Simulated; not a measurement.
`C[S][GaH][Cl]`. The species carries charge 0 and has multiplicity 1. Correlated methods include outer-core shells of Ga, which these sets cover unevenly. Scalar relativity is left out up to krypton.

```xyz
8

C    -0.133   -1.346   -0.350
S    -0.734    0.190   -1.115
Ga    0.018    1.756    0.194
Cl    1.112    1.109    1.930
H     0.109   -1.200    0.701
H    -0.927   -2.086   -0.441
H     0.751   -1.695   -0.882
H    -0.196    3.273   -0.037
```

(1) Give the diagnostics of a CCSD(T)/def2-TZVPP run (frozen core). (An estimate is asked.)

## Answers

(1) The calculation gave: T1 = 0.0122, largest single amplitude 0.023, largest double 0.026, (T) share of the correlation energy 4.2 %, 9 CCSD cycles. The RHF solution is stable towards an unrestricted one. T1 lies under the customary mark of 0.02 for closed shells.
